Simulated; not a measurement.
The first iterations of a band of ClFH2OSi + H2O (9 atoms, charge 0, multiplicity 1).

All numbers below come from RKS B3LYP-D4/def2-SVP.

- movable images: 9
- climbing image: yes
- spring: 5.0 eV/Å²
- optimiser: quadratic models (default)
- start path: through a guess of the saddle point
- force threshold: 0.03 eV/Å
- iteration limit: 60
- end points: relaxed

First end point:

```xyz
9
Properties=species:S:1:pos:R:3
Si -0.401 0.215 0.112
H -0.141 0.557 1.509
F 0.935 -0.256 -0.688
O -0.980 1.575 -0.610
H -1.272 1.528 -1.528
Cl -1.778 -1.319 -0.146
O 0.956 -2.016 1.459
H 1.558 -1.943 0.704
H 0.295 -2.655 1.156
```

Last end point:

```xyz
9
Properties=species:S:1:pos:R:3
Si -0.527 -0.453 -0.618
H 2.048 -0.594 2.998
F 0.891 -0.073 -1.291
O -1.388 0.909 -0.359
H -1.324 1.618 -1.010
Cl -1.441 -1.743 -1.938
O -0.327 -1.179 0.833
H -0.233 -2.139 0.850
H 1.473 -0.658 2.502
```

| iteration | highest image above the first end (eV) | largest band force component (eV/Å) |
| --- | --- | --- |
| 1 | 22.569 | 88.940 |
| 2 | 11.381 | 68.791 |
| 3 | 2.534 | 13.606 |
| 4 | 1.918 | 9.019 |
| 5 | 1.913 | 4.027 |
| 6 | 1.873 | 2.816 |
| 7 | 1.854 | 1.881 |
| 8 | 5.524 | 30.998 |
| 9 | 2.097 | 11.039 |
| 10 | 1.525 | 3.790 |
| 11 | 1.538 | 2.639 |
| 12 | 1.335 | 1.341 |
| 13 | 1.652 | 4.675 |
| 14 | 0.952 | 2.680 |
| 15 | 0.933 | 5.324 |

Q: Does the band converge within its limit, and where does its top end?

A: The forces met the threshold. It ended after 45 iterations with the highest image 1.542 eV above the first end. Neighbouring images differ by up to 1.9 eV, so the band resolves the path poorly. A vibrational analysis at the climbing image gives one clearly imaginary mode, 1348i cm⁻¹: a first-order saddle point. The orbitals stay closed-shell, which can raise the energy where a bond breaks towards radicals; this wasn't checked here.

Time of the run: 12 min on 2 threads of AMD EPYC 7R43 64-Core Processor (Zen 3), on a shared host, peak memory 0.24 GiB.
